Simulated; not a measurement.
A set of 12 reactions (ligand exchange), with CCSD(T)/CBS values in kJ/mol:

| reaction | ΔE |
| --- | --- |
| `SB[SiH2][SbH2]` + `S[SiH2]Cl` → `Cl[SiH2][S][SbH2]` + `[SiH3]BS` | -8.9 |
| `C[C](=O)[GaH][SiH3]` + `N[SiH](Cl)Cl` → `[SiH3]N[SiH](Cl)Cl` + `C[C](=O)[GaH2]` | -30.0 |
| `F/C=[C](/[AlH2])[SiH3]` + `NCF` → `FC[NH][AlH2]` + `F/C=C/[SiH3]` | -65.1 |
| `N[SiH2][SiH2]C=O` + `O[SiH3]` → `O=C[SiH2]O[SiH3]` + `N[SiH3]` | -116.7 |
| `[OH][Zn][N]([SiH3])[SiH3]` + HCl → `[SiH3][N]([SiH3])[Zn][Cl]` + H₂O | -98.0 |
| `C[C](=O)[GaH][SiH3]` + `N[SiH3]` → `[SiH3][NH][GaH][SiH3]` + `CC=O` | -84.8 |
| `F[B-]1(F)OC=CC=[O+]1` + `O[SiH3]` → `FB(F)O[SiH3]` + `O=C/C=C\O` | 18.9 |
| `SB[SiH2][SbH2]` + `CCO` → `CCOBS` + `[SiH3][SbH2]` | -125.9 |
| `[OH][In]([SH])[SeH]` + H₂S → `[OH][In]([SH])[SH]` + H₂Se | 23.4 |
| `C[O][Mo]([OH])([F])([F])([Cl])[O]C` + H–F → `C[O][Mo]([OH])([F])([F])([F])[Cl]` + CH₃OH | 27.0 |
| `C[SiH](C)[SiH2]F` + HCl → `C[SiH](Cl)[SiH2]F` + CH₄ | -107.0 |
| `[OH][Al]([GaH2])[CH2]F` + `PS` → `S[PH][GaH2]` + `[OH][AlH][CH2]F` | -40.4 |

Calculated with an electronic-structure code (gas phase, PBE0-D4/def2-TZVP geometries, no zero-point term in ΔE). CCSD(T)/CBS adds triple-zeta CCSD(T) − MP2 to the extrapolated MP2 energy (def2 sets, frozen cores). This one scheme is used for every species. Double bonds are as drawn, so ΔE can hold a change between cis and trans. DFT in def2-TZVPP. Elements past krypton have def2 core potentials. For Ga, In, Mo, Sb, Se outer-core shells are correlated without core-valence functions, which leaves a few kJ/mol of doubt a bond. Scalar relativity is left out up to krypton. Each species was taken in one conformer, which may not be the lowest. Close contacts that the SMILES don't draw, and that count in the energies: Ga···S 2.53 Å in `S[PH][GaH2]`.

Q: Give the mean, mean absolute and largest difference (level minus CCSD(T)/CBS, kJ/mol) for: PBE-D4, r2SCAN-D4, PBE0-D4, B2PLYP, r2SCAN, HF/def2-TZVPP, MP2/def2-TZVPP, SCS-MP2/def2-TZVPP, CCSD/def2-TZVPP, CCSD(T)/def2-TZVPP, MP2/def2-QZVPP, SCS-MP2/def2-QZVPP, MP2/CBS(def2), CCSD/CBS(def2). (Estimate.)

A: Computed: 
```json
{"level": "PBE-D4", "mean": "6.4", "mean absolute": "10.6", "largest": "30.4"}
{"level": "r2SCAN-D4", "mean": "1.1", "mean absolute": "5.7", "largest": "-19.3"}
{"level": "PBE0-D4", "mean": "3.9", "mean absolute": "6.8", "largest": "19.6"}
{"level": "B2PLYP", "mean": "-1.9", "mean absolute": "4.6", "largest": "-13.1"}
{"level": "r2SCAN", "mean": "0.8", "mean absolute": "5.9", "largest": "-21.6"}
{"level": "HF/def2-TZVPP", "mean": "-10.3", "mean absolute": "15.1", "largest": "28.8"}
{"level": "MP2/def2-TZVPP", "mean": "-1.2", "mean absolute": "4.6", "largest": "9.2"}
{"level": "SCS-MP2/def2-TZVPP", "mean": "-3.2", "mean absolute": "5.0", "largest": "-11.8"}
{"level": "CCSD/def2-TZVPP", "mean": "-0.6", "mean absolute": "4.2", "largest": "8.7"}
{"level": "CCSD(T)/def2-TZVPP", "mean": "0.6", "mean absolute": "2.6", "largest": "7.3"}
{"level": "MP2/def2-QZVPP", "mean": "-1.9", "mean absolute": "4.6", "largest": "10.5"}
{"level": "SCS-MP2/def2-QZVPP", "mean": "-3.8", "mean absolute": "5.0", "largest": "-12.0"}
{"level": "MP2/CBS(def2)", "mean": "-1.8", "mean absolute": "4.5", "largest": "12.2"}
{"level": "CCSD/CBS(def2)", "mean": "-1.2", "mean absolute": "2.3", "largest": "6.3"}
```

The largest T1 diagnostic in the set is 0.025, for `C[O][Mo]([OH])([F])([F])([F])[Cl]` (customary mark 0.02).

CCSD(T)/CBS is a level of theory with its own doubt, and the functionals carry their triple-zeta basis error, so these figures describe this set and don't rank the functionals.

Wall-clock times of runs on species here (2 to 16 atoms): PBE-D4/def2-TZVPP single point (43 runs), 0.2 to 8 s each on 2 to 4 threads, plus one NVIDIA H100 GPU for 2 of the runs; PBE0-D4/def2-TZVPP single point (43 runs), 0.15 to 7.5 s each on 2 to 4 threads, plus one NVIDIA H100 GPU for 2 of the runs; CCSD(T)/def2-QZVPP single point (10 runs), 0.75 to 87 s each on 2 to 4 threads, plus one NVIDIA H100 GPU for one of the runs; MP2/def2-QZVPP single point (30 runs), 4.3 to 56 s each on 2 to 4 threads, plus one NVIDIA H100 GPU for 2 of the runs; CCSD(T)/def2-TZVPP single point (41 runs), 0.25 s to 24 min each on 2 to 4 threads, plus one NVIDIA H100 GPU for 3 of the runs; PBE0-D4/def2-TZVP vibrational analysis (40 runs), 0.8 s to 6.3 min each on 2 to 4 threads, plus one NVIDIA H100 GPU for 2 of the runs. They ran on various AMD EPYC, Arm Neoverse and Intel Xeon processors (where recorded). Some hosts and some GPUs were shared, so the times are rough. The program was a development build.
